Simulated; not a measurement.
Eu+, configuration [Kr] 4d10 4f7 5s2 5p5 6s1 5d1 (not the ground configuration).

All-electron calculation, scalar-relativistic Kohn-Sham, RPBE, spin-polarised, spherical densities, point nucleus; open shells are filled with parallel spins first (spin-orbit coupling, left out, can overturn this in heavy ions). Program: a radial shooting solver on a logarithmic mesh with Libxc functionals.

Energy parts (hartree):
| part | energy |
|---|---|
| total | -10843.8205 |
| kinetic | 11618.4743 |
| electron-nucleus | -26414.0405 |
| Hartree | 4194.3630 |
| exchange-correlation | -242.6174 |

Orbitals (lengths in bohr, moments of r in powers of bohr):
| orbital | occ. | eigenvalue (hartree) | <r^2> | <r^4> |
|---|---|---|---|---|
| 1s up | 1 | -1777.996 | 0.0006790 | 1.225e-06 |
| 1s down | 1 | -1777.994 | 0.0006790 | 1.225e-06 |
| 2s up | 1 | -292.2088 | 0.01068 | 0.0001960 |
| 2s down | 1 | -292.2052 | 0.01068 | 0.0001960 |
| 2p up | 3 | -260.3395 | 0.008591 | 0.0001460 |
| 2p down | 3 | -260.3357 | 0.008591 | 0.0001459 |
| 3s up | 1 | -64.55810 | 0.07118 | 0.007649 |
| 3s down | 1 | -64.47102 | 0.07105 | 0.007619 |
| 3p up | 3 | -54.64259 | 0.07135 | 0.008017 |
| 3p down | 3 | -54.55540 | 0.07119 | 0.007979 |
| 3d up | 5 | -41.39370 | 0.06009 | 0.006440 |
| 3d down | 5 | -41.32621 | 0.05991 | 0.006396 |
| 4s up | 1 | -13.13880 | 0.3619 | 0.1905 |
| 4s down | 1 | -12.92678 | 0.3616 | 0.1902 |
| 4p up | 3 | -9.87991 | 0.4092 | 0.2506 |
| 4p down | 3 | -9.66806 | 0.4088 | 0.2502 |
| 4d up | 5 | -5.34329 | 0.4974 | 0.4038 |
| 4d down | 5 | -5.12942 | 0.4973 | 0.4049 |
| 4f up | 7 | -0.48203 | 1.155 | 3.997 |
| 4f down | 0 | -0.27865 | 1.364 | 6.708 |
| 5s up | 1 | -2.01057 | 2.099 | 6.519 |
| 5s down | 1 | -1.84100 | 2.161 | 6.958 |
| 5p up | 3 | -1.22418 | 2.888 | 12.92 |
| 5p down | 2 | -1.07889 | 3.028 | 14.40 |
| 5d up | 1 | -0.33248 | 7.710 | 110.1 |
| 5d down | 0 | -0.24169 | 8.899 | 147.6 |
| 6s up | 1 | -0.35196 | 15.05 | 338.8 |

The highest occupied level is 5d up at -9.047 eV. Summed over all electrons, <r^2> = 59.22 bohr^2, which gives a Langevin (diamagnetic) susceptibility term of -46.9 x 10^-6 cm^3/mol. The density falls to 0.001 e/bohr^3 at r = 4.59 bohr.

Cost: the run behind this needed 0.29 s of wall time on one thread (processor not recorded).
